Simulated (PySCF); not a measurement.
NICS in rings of unrelated molecules.

NICS = −σ at a ghost point: NICS(0) at the centroid of the ring atoms, NICS(1) 1 Å to either side along the normal of their mean plane, zz for the tensor component along that normal. Level: GIAO PBE0/pcSseg-1 (PySCF, non-relativistic, gas phase) on the GFN2-xTB geometries, one conformer each. Atom numbers follow the mapped SMILES.

Question: Order these rings by mean NICS(1)zz, lowest (most negative) first (ppm).
A. ring C6–C7–N8–Si9–C10 in `[CH3:1][C:2](=[O:3])[N:4]([CH3:5])[C@@H:6]1[CH:7]=[N:8][SiH2:9][CH2:10]1`
B. ring C2–C3–C6–C9 in `[CH3:1][C:2]1=[C:3]([CH:4]=[O:5])[C@@H:6]([SiH2:7][Cl:8])[CH2:9]1`
C. ring C3–N4–C5–N6–C7–N9 in `[CH2:1]=[CH:2][c:3]1[n:4][cH:5][n:6][c:7]([F:8])[n:9]1`
D. ring C3–C4–C5–C6–S8 in `[CH2:1]=[N:2][c:3]1[cH:4][cH:5][c:6]([OH:7])[s:8]1`
E. ring C2–C3–S4–C5–C8 in `[F:1][C@@H:2]1[CH2:3][S:4][C@@:5]([F:6])([SiH3:7])[CH2:8]1`
F. ring C2–C3–C7–C9 in `[CH3:1][C:2]1=[C:3]([CH2:4][SiH2:5][Cl:6])[C:7](=[O:8])[CH2:9]1`
G. ring C3–C4–C5–C6–C8–C9 in `[F:1][CH2:2][c:3]1[cH:4][cH:5][c:6]([Cl:7])[cH:8][cH:9]1`

Answer: G (-27.1), C (-21.6), D (-15.6), A (-5.1), B (-3.3), E (-1.6), F (0.9).

```
                      SMILES                                                            ring  NICS(0)  NICS(1)  NICS(1)zz  HOMA  rms pucker (Å)  ring atoms with four or more neighbours
              FCc1ccc(Cl)cc1                6-membered carbocycle; formal bonds all aromatic     -9.0    -11.0      -27.1  1.00            0.00                                        0
              C=Cc1ncnc(F)n1             6-membered ring with 3 N; formal bonds all aromatic     -5.3     -9.3      -21.6  0.98            0.00                                        0
               C=Nc1ccc(O)s1               5-membered ring with S; formal bonds all aromatic     -9.9     -7.8      -15.6  0.63            0.00                                        0
CC(=O)N(C)[C@@H]1C=N[SiH2]C1  5-membered ring with N and Si; formal bonds 1 double, 4 single     -2.4     -4.2       -5.1     –            0.07                                        3
CC1=C(C=O)[C@@H]([SiH2]Cl)C1          4-membered carbocycle; formal bonds 1 double, 3 single     -2.6     -3.6       -3.3     –            0.01                                        2
F[C@@H]1CS[C@@](F)([SiH3])C1                 5-membered ring with S; formal bonds all single     -8.2     -4.4       -1.6     –            0.20                                        4
     CC1=C(C[SiH2]Cl)C(=O)C1          4-membered carbocycle; formal bonds 1 double, 3 single      5.0     -2.9        0.9     –            0.01                                        1
```

NICS(0) gives another order. The isotropic NICS(1) gives another order. HOMA uses Krygowski's 1993 parameters; it is left out where a ring has a four-coordinate atom, a triple bond, no multiple bond or a kind of bond without parameters. NICS(1) and NICS(1)zz are means over the two faces.

Run times: 7 timed runs behind this (PBE0/pcSseg-1 NMR shielding; inputs of 13 to 22 atoms) took 17 to 65 s of wall time each (median 48 s), on one thread of various Arm Neoverse processors. The machines were shared with other jobs.
